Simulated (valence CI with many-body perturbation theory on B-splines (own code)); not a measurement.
**Run record, Og104+**

Computed by valence CI with perturbative core correlation (CI+MBPT): four valence electrons over a frozen Dirac-Fock core [Ne], a basis of 6 s, 6 p, 5 d, 3 f, 1 g functions for each j, with the one-electron correlation potential Σ1 (screened to all orders), the two-electron term Σ2, the three-electron term Σ3, Breit, model QED; selected single and double excitations, second order for the rest, scaled by the run's own slope (own B-spline code, finite nucleus).

Command, and the settings that its task file holds:

```sh
python run_cv.py task.json out
```

```
atom Og  Z=118  mass_number=295  rms_radius_fm=6.1352
core [Ne]
valence 3s2 3p2
avg = 1
basis = S
breit = 1
cap = 10000
capref = 1200
cscale = 1
de = 0.0
dress = 0
eps = 2e-08
extrap = 1
h = 0.27
hh = 1
l2 = 3
lcore = 6
maxit = 60
n2 = 5
natural = 0
nlev = 21
nno = [3, 3, 3, 2, 1]
nroot = 26
nsp = [3, 3, 2, 1, 0]
pt2 = 1
qed = 1
rpa = 1
s1 = 1
s2 = 1
s3 = 1
screen = 1
tol = 0.0003
whole = 1
```

It took 7.2 s on 1 thread of AMD EPYC 9R45 (Zen 5), on a shared host.

Log. The first blocks belong to the next ion, which gives the ionisation energy. Fields: 2J, parity (1 odd), roots, reference size, generating configurations, candidates as configurations/state functions, variational space P, stored matrix elements, Davidson steps; e2 is the range of second-order energies in hartree. The first line gives the box (bohr), its intervals, the orbitals and the steps of their self-consistent field. Window is the range of levels sought, series limit the energy at which the first omitted orbital would enter, core excitation an estimate of the first excitation out of the core, left out the lowest levels not solved, and shifts from estimates the range by which levels moved from their first estimate, all in cm⁻¹.

```
rmax 0.8 intervals 51 orbitals 36 references ['3s2 3p2', '3s2 3p 3d', '3s 3p3', '3s2 3d2', '3s 3p2 3d'] scf 2 t 0.4
2J=1 par=1 roots 2 ref 37 generators 2 cand 652/939 P 537/801 nnz 0 it 0
2J=1 par=1 roots 2 ref 37 generators 2 cand 145/175 P 583/870 nnz 0 it 0
   second order: generators 5 cand 341/475 e2 -0.00000 -0.00000
reference levels 476, estimated 130, window 69521237 1/cm; series limit 130280518, core excitation 159432046
2J=0 par=0 roots 6 ref 32 generators 7 cand 1455/2535 P 2103/3270 nnz 8.5e+05 it 2
2J=0 par=0 roots 6 ref 32 generators 10 cand 1501/2715 P 2229/3533 nnz 1e+06 it 3
   second order: generators 16 cand 1588/2714 e2 -0.00000 -0.00000
2J=2 par=0 roots 7 ref 57 generators 5 cand 2311/10298 P 1170/3570 nnz 1.4e+06 it 4
2J=2 par=0 roots 7 ref 57 generators 5 cand 2016/9283 P 2186/8167 nnz 6.7e+06 it 5
   second order: generators 13 cand 2143/7830 e2 -0.00003 -0.00000
2J=4 par=0 roots 10 ref 76 generators 10 cand 3045/16534 P 1163/3601 nnz 1.4e+06 it 3
2J=4 par=0 roots 10 ref 76 generators 11 cand 2991/16939 P 2487/9996 nnz 9.5e+06 it 4
   second order: generators 22 cand 3070/16837 e2 -0.00001 -0.00000
2J=4 par=1 roots 7 ref 58 generators 8 cand 2825/14015 P 1102/3578 nnz 1.5e+06 it 3
2J=4 par=1 roots 7 ref 58 generators 10 cand 3006/16863 P 2349/9245 nnz 7.9e+06 it 4
   second order: generators 17 cand 1759/11196 e2 -0.00002 -0.00000
2J=2 par=1 roots 6 ref 53 generators 8 cand 2784/11634 P 1300/3574 nnz 1.3e+06 it 3
2J=2 par=1 roots 6 ref 53 generators 10 cand 2697/11606 P 2245/7016 nnz 4.7e+06 it 4
   second order: generators 16 cand 1752/8164 e2 -0.00001 -0.00000
2J=6 par=1 roots 4 ref 43 generators 7 cand 2941/16725 P 1139/3551 nnz 1.4e+06 it 3
2J=6 par=1 roots 4 ref 43 generators 9 cand 2843/17279 P 2308/8759 nnz 7e+06 it 4
   second order: generators 12 cand 1674/12071 e2 -0.00001 -0.00001
2J=6 par=0 roots 5 ref 52 generators 4 cand 2459/14957 P 983/3553 nnz 1.6e+06 it 3
2J=6 par=0 roots 5 ref 52 generators 4 cand 2189/13942 P 2045/9634 nnz 9.5e+06 it 4
   second order: generators 12 cand 2572/13737 e2 -0.00003 -0.00001
2J=0 par=1 roots 3 ref 21 generators 5 cand 1440/2446 P 1964/2973 nnz 7.4e+05 it 2
2J=0 par=1 roots 3 ref 21 generators 6 cand 1400/2353 P 2071/3151 nnz 8.2e+05 it 2
   second order: generators 9 cand 1539/2786 e2 -0.00000 -0.00000
2J=8 par=0 roots 2 ref 35 generators 3 cand 2005/12265 P 1182/3549 nnz 1.4e+06 it 3
2J=8 par=0 roots 2 ref 35 generators 4 cand 1921/12590 P 1819/7082 nnz 5.2e+06 it 3
   second order: generators 7 cand 1581/9810 e2 -0.00002 -0.00001
2J=8 par=1 roots 1 ref 23 generators 3 cand 1886/10430 P 1000/3527 nnz 1.6e+06 it 3
2J=8 par=1 roots 1 ref 23 generators 3 cand 1650/9425 P 1185/4466 nnz 2.6e+06 it 3
   second order: generators 5 cand 1684/9888 e2 -0.00001 -0.00001
left out: unestimated 100823926, estimated 74803532, shifts from estimates 0 to 20
operators 0.3
```

The Davidson iterations converged.

The last digits are not significant, and no measured levels were compared; by estimate large intervals hold to a few tenths of a per cent, small ones and those within an open d or f shell to about a per cent. The start configuration was taken from a lighter ion of the sequence.

```yaml
Valence_energy: -3391.305 hartree
Ionisation_energy: 22515 eV
Reference_configurations_for_the_orbitals: 3s2 3p2, 3s2 3p 3d, 3s 3p3, 3s2 3d2, 3s 3p2 3d
Radial_orbitals: 36
Box_radius: 0.8027 bohr
Largest_variational_space: 9996
Lowest_levels: (3s^2 3p1/2^2) J=0 0.0, (3s^2 3p1/2 3p3/2) J=1 4072.6, (3s^2 3p1/2 3p3/2) J=2 4085.1, (3s 3p1/2^2 3p3/2) J=2 4399.8, (3s 3p1/2^2 3p3/2) J=1 4443.1, (3s^2 3p1/2 3d3/2) J=2 4469.7, (3s^2 3p1/2 3d3/2) J=1 4567.5, (3s 3p1/2^2 3d3/2) J=1 4808.2, (3s 3p1/2^2 3d3/2) J=2 4823.5, (3s^2 3p1/2 3d5/2) J=2 5199.2, (3s^2 3p1/2 3d5/2) J=3 5205.0, (3s 3p1/2^2 3d5/2) J=3 5527.6, (3s 3p1/2^2 3d5/2) J=2 5557.6, (3s^2 3p3/2^2) J=2 8181.1 eV
```

Levels are named by their leading jj configuration (3d3/2^4 stands for four electrons in 3d with j = 3/2), which in mixed levels can hold well under half, so a name can repeat and another be missing.
